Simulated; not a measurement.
A set of 12 reactions (ligand exchange), with CCSD(T)/CBS values in kJ/mol:

| reaction | ΔE |
| --- | --- |
| `CN[SiH](C)O` + `[OH][GeH2][OH]` → `C[SiH](O)[O][GeH2][OH]` + CH₃NH₂ | -70.7 |
| `C[S][Sn][F]` + H₂S → `[F][Sn][SH]` + CH₃SH | 1.3 |
| `CB(F)I` + `CCO` → `CCOB(C)F` + HI | -82.4 |
| `F[SiH2]P` + `N[SiH3]` → `[SiH3]NP` + `F[SiH3]` | 35.7 |
| `P[PH][GaH2]` + `NB1CS1` → `[GaH2][NH]B1CS1` + `PP` | -4.0 |
| `C[CH2][AlH][O][SiH3]` + HBr → `[SiH3][O][AlH][Br]` + `CC` | -181.8 |
| `C[CH2][AlH][O][SiH3]` + `O[SiH3]` → `[SiH3][O][AlH][O][SiH3]` + `CC` | -179.6 |
| `NC[SiH2]BF` + NH₃ → `N[SiH2]BF` + CH₃NH₂ | -52.8 |
| `[CH3][GeH]([SiH3])[Cl]` + `NC(N)=O` → `NC(=O)N[SiH3]` + `[CH3][GeH2][Cl]` | -36.3 |
| `[NH2][Cd][OH]` + CH₃SH → `C[S][Cd][NH2]` + H₂O | -74.8 |
| `[CH3][Mg][O][SiH3]` + CH₃SH → `C[S][Mg][O][SiH3]` + CH₄ | -125.7 |
| `[CH3][Al]([SiH3])[O][SiH3]` + HBr → `[CH3][Al]([SiH3])[Br]` + `O[SiH3]` | -8.5 |

Gas-phase electronic energies from the program, PBE0-D4/def2-TZVP geometries. CCSD(T)/CBS is the MP2 limit (def2-TZVPP, def2-QZVPP) plus CCSD(T) − MP2 in def2-TZVPP, frozen cores. This one scheme is used for every species. DFT in def2-TZVPP. def2 core potentials past Kr. For Br, Cd, Ga, Ge, I, Mg, Sn outer-core shells are correlated without core-valence functions, which leaves a few kJ/mol of doubt a bond. Scalar relativity is left out up to krypton. Each species was taken in one conformer, which may not be the lowest.

(1) Give the mean, mean absolute and largest difference (level minus CCSD(T)/CBS, kJ/mol) for: r2SCAN-D4, PBE0-D4, ωB97M-V, B2PLYP, PBE, r2SCAN, PBE0, SCS-MP2/def2-TZVPP, CCSD/def2-TZVPP, CCSD(T)/def2-TZVPP, HF/def2-QZVPP, MP2/def2-QZVPP, SCS-MP2/def2-QZVPP, CCSD/CBS(def2). (Best estimate.)

The largest T1 diagnostic in the set is 0.016, for `[F][Sn][SH]` (customary mark 0.02).

CCSD(T)/CBS is a level of theory with its own doubt, and the functionals carry their triple-zeta basis error, so these figures describe this set and don't rank the functionals.

Results:

(1) Computed: 
| level | mean | mean absolute | largest |
| --- | --- | --- | --- |
| r2SCAN-D4 | 1.7 | 3.1 | 9.6 |
| PBE0-D4 | 3.7 | 5.7 | 13.0 |
| ωB97M-V | -0.1 | 2.2 | -5.4 |
| B2PLYP | -1.5 | 3.7 | 8.2 |
| PBE | 7.5 | 8.8 | 17.6 |
| r2SCAN | 1.6 | 3.3 | 9.6 |
| PBE0 | 3.3 | 5.4 | 12.0 |
| SCS-MP2/def2-TZVPP | -3.2 | 5.1 | -11.9 |
| CCSD/def2-TZVPP | -2.1 | 3.9 | -10.4 |
| CCSD(T)/def2-TZVPP | -0.4 | 2.7 | -6.3 |
| HF/def2-QZVPP | -13.5 | 14.1 | -26.7 |
| MP2/def2-QZVPP | -1.3 | 2.6 | 6.4 |
| SCS-MP2/def2-QZVPP | -3.1 | 4.5 | -9.0 |
| CCSD/CBS(def2) | -1.7 | 1.8 | -4.1 |

Wall times of runs on species here (2 to 14 atoms): PBE0-D4/def2-TZVPP single point (41 runs), 0.2 to 6 s each on 2 to 4 threads, plus one NVIDIA H100 GPU for 2 of the runs; wB97M-V/def2-TZVPP single point (41 runs), 0.55 to 21 s each on 2 to 4 threads, plus one NVIDIA H100 GPU for 2 of the runs; CCSD(T)/def2-TZVPP single point (41 runs), 0.3 s to 8.8 min each on 2 to 4 threads, plus one NVIDIA H100 GPU for 6 of the runs; PBE0-D4/def2-TZVP vibrational analysis (36 runs), 0.8 s to 3.7 min each on 2 to 4 threads, plus one NVIDIA H100 GPU for 2 of the runs. They ran on various AMD EPYC, Arm Neoverse and Intel Xeon processors (where recorded). Some hosts and some GPUs were shared, so the times are rough. The program was a development build.
